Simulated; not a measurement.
`B[CH2][AlH][OH]` + NH₃ → `[NH2][AlH][OH]` + `BC`  (ligand exchange at the Al–C bond)

Program: an electronic-structure code. Geometries: PBE0-D4/def2-TZVP. ΔE: electronic, gas phase. CCSD(T)/CBS adds triple-zeta CCSD(T) − MP2 to the extrapolated MP2 energy (def2 sets, frozen cores). This one scheme is used for every species. Functionals use def2-TZVPP. One conformer a species, not always the lowest.

CCSD(T)/CBS gives -53.9 kJ/mol.

(1) Another level gave -60.8 kJ/mol. Which?
A. CCSD(T)/def2-TZVPP
B. CAM-B3LYP-D4/def2-TZVPP
C. HF/def2-TZVPP
D. LDA (SPW92)/def2-TZVPP

Largest T1 diagnostic among the species: 0.013.

## Answers

(1) B. CAM-B3LYP-D4 -60.8, CCSD(T)/def2-TZVPP -53.4, LDA (SPW92) -43.3, HF/def2-TZVPP -76.3 kJ/mol.

The D4 term adds +3.5 kJ/mol with B3LYP and +2.1 kJ/mol with PBE0; it sums over pairs of atoms, weighted by their polarisabilities, and B3LYP, whose exchange is more repulsive, gets the larger term. From PBE to PBE0 (25 % exact exchange), in def2-TZVPP and without D4, ΔE moves by −4.5 kJ/mol.

B3LYP here is the variant with VWN-RPA as its local correlation; programs differ in this.

CCSD(T)/CBS has its own doubt, a few kJ/mol and more with outer-core shells, so smaller differences from it don't rank the levels.

Wall-clock times of runs on species here (4 to 10 atoms): PBE0-D4/def2-TZVPP single point (4 runs), 0.46 to 2.7 s each; PBE0-D4/def2-TZVP vibrational analysis (4 runs), 7.5 s to 1.9 min each. They ran on 2 threads of AMD EPYC 7R13 or Arm Neoverse V2 (where recorded). Some hosts were shared, and the program was a development build.
